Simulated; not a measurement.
Reactions of C₂H₇BFN (`BCC(N)F`).

Program: an electronic-structure code. Geometries: PBE0-D4/def2-TZVP. ΔE: electronic, gas phase. CBS: MP2 limit from def2 TZ/QZ plus the TZ coupled-cluster correction, frozen cores. This one scheme is used for every species. DFT in def2-TZVPP. def2 core potentials past Kr. For Ga, I outer-core shells are correlated without core-valence functions, which leaves a few kJ/mol of doubt a bond. Scalar relativity is left out up to krypton. Each species was taken in one conformer, which may not be the lowest. Close contacts that the SMILES don't draw, and that count in the energies: I···B 2.50 Å in `BCI`.

```csv
reaction,r2SCAN-D4 (eV),CCSD(T)/CBS(def2) (eV)
`BCC(N)F` + `[OH][GaH2]` → `B[O][GaH2]` + `CC(N)F`,-1.41,-1.37
`BCC(N)F` + `OCCO` → `BOCCO` + `CC(N)F`,-1.45,-1.46
`BCC(N)F` + H₂ → `NCF` + `BC`,-0.47,-0.47
`BCC(N)F` + `C1N[SiH2]1` → `BN1C[SiH2]1` + `CC(N)F`,-1.51,-1.48
`BCC(N)F` + `O[SiH2][AlH2]` → `BCO[SiH2][AlH2]` + `NCF`,0.77,0.83
`BCC(N)F` + `C#C[SiH2]O` → `BO[SiH2]C#C` + `CC(N)F`,-1.40,-1.41
`BCC(N)F` + `O[SiH2]F` → `NC(F)O[SiH2]F` + `BC`,0.10,0.20
`BCC(N)F` + trifluoromethane → `BC(F)(F)F` + `CC(N)F`,0.21,0.23
`BCC(N)F` + HI → `BCI` + `NCF`,-0.08,-0.13
`BCC(N)F` + `[CH3][AlH][OH]` → `B[O][AlH][CH3]` + `CC(N)F`,-1.49,-1.46
```

Largest T1 diagnostic: 0.016, for `B[O][GaH2]`.

Wall times of runs on species here (2 to 13 atoms): PBE0-D4/def2-TZVPP single point (23 runs), 0.05 to 4.1 s each; PBE0-D4/def2-TZVP vibrational analysis (18 runs), 0.15 s to 2.5 min each. They ran on 2 to 4 threads of various AMD EPYC, Arm Neoverse and Intel Xeon processors (where recorded). Some hosts were shared, so the times are rough. The program was a development build.
